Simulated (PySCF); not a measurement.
H7NSSi2 (SMILES N[SiH2]S[SiH3]), singlet, geometry from GFN2-xTB; PBE0/6-31G, IEF-PCM(water) in PySCF.

Starting point, a job that works:

PySCF was given this input:
```python
from pyscf import gto, scf, dft, solvent

mol = gto.M(
    atom='''
Si    1.44486497   -1.19347556    1.14358929
S     0.63546973   -0.34605894   -0.64109971
Si   -1.09597578    0.76877889    0.04465409
N    -1.91741155    1.53093758   -1.25317540
H     0.44271710   -2.06683452    1.74426781
H     1.78516210   -0.11347505    2.06318944
H     2.61033911   -1.91738454    0.66974168
H    -2.01828024   -0.18177172    0.64716082
H    -0.61722364    1.81632271    0.93379421
H    -1.45007074    2.28361860   -1.73426389
H    -2.38272696    0.94565799   -1.92947450
''',
    basis='6-31g',
    verbose=4,
)

mf = dft.RKS(mol)
mf.xc = 'pbe0'
mf = mf.PCM()
mf.with_solvent.method = 'IEF-PCM'
mf.with_solvent.eps = 78.3553
mf.kernel()
```

It converges to -1035.57667 Eh.

Edit:
```diff
 mf.with_solvent.method = 'IEF-PCM'
-mf.with_solvent.eps = 78.3553
+mf.with_solvent.eps = 'water'
 mf.kernel()
```

### Question
What does the program do after this edit?

### Answer
Eps was given the solvent's name. The program stops before any SCF cycle: `TypeError: unsupported operand type(s) for -: 'str' and 'float'`.

Edit:
```diff
 mf.xc = 'pbe0'
-mf = mf.PCM()
-mf.with_solvent.method = 'IEF-PCM'
-mf.with_solvent.eps = 78.3553
+mf.PCM()
 mf.kernel()
```

### Question
What does the program do after this edit?

### Answer
mf.PCM() returns a new object, which wasn't kept. The run ends without an error, but with the wrong result: -1035.56519 Eh against -1035.57667 Eh for the correct input (7.21 kcal/mol).

Edit:
```diff
 mf = mf.PCM()
-mf.with_solvent.method = 'IEF-PCM'
+mf.with_solvent.method = 'IEFPCM-SMD'
 mf.with_solvent.eps = 78.3553
```

### Question
What does the program do after this edit?

### Answer
The model's name is misspelt. The program stops before any SCF cycle: `RuntimeError: Unknown implicit solvent model: IEFPCM-SMD`.
